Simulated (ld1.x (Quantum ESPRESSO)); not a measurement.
Er (Z = 68): PAW pseudisation with PBEsol, scalar-relativistic reference atom.

* Element: Er
* Generator: ld1.x (Quantum ESPRESSO) 7.5
* Type: PAW
* Functional: PBEsol
* Relativity: scalar-relativistic
* Frozen core: [Xe]
* Valence charge: 14
* Reference configuration: 4f12 5d0 6s2 6p0
* Partial waves: 6s (bound): rcut 3.05, rcutus 4.05 bohr; 6s channel at 2.2 Ry: rcut 3.05, rcutus 4.05 bohr; 6p (bound, empty): rcut 3.15, rcutus 3.60 bohr; 6p channel at 0.45 Ry: rcut 3.15, rcutus 3.60 bohr; 5d (bound, empty): rcut 2.20, rcutus 2.65 bohr; 5d channel at 3.95 Ry: rcut 2.20, rcutus 2.65 bohr; 4f (bound): rcut 0.55, rcutus 0.75 bohr; 4f channel at 4.3 Ry: rcut 0.55, rcutus 0.75 bohr
* Local potential: all-electron potential smoothed inside 1.40 bohr (lloc = -1)
* Core correction: Bessel-smoothed model core inside 0.50 bohr
* Augmentation charge: PSQ, inside the norm-conserving radii

All-electron outer shells of the reference configuration (PBEsol, scalar-relativistic, ld1.x):

```tsv
shell	level (eV)	outermost node (bohr)	outermost maximum (bohr)
5s	-51.90	0.60	1.11
5p	-26.42	0.65	1.28
6s	-3.85	1.52	3.38
4f	-3.18	–	0.51
6p	-1.11	1.87	4.68
5d	-0.93	0.73	2.10
```

(1) Does the generator finish with these settings?

## Answers

(1) No. ld1.x (Quantum ESPRESSO) 7.5 stopped with "find_q: too many iterations": no Bessel wave vectors were found for the pseudised augmentation function at its matching radius.

Timing: the calculation behind this lasted 0.3 s of wall time on one thread (processor not recorded).
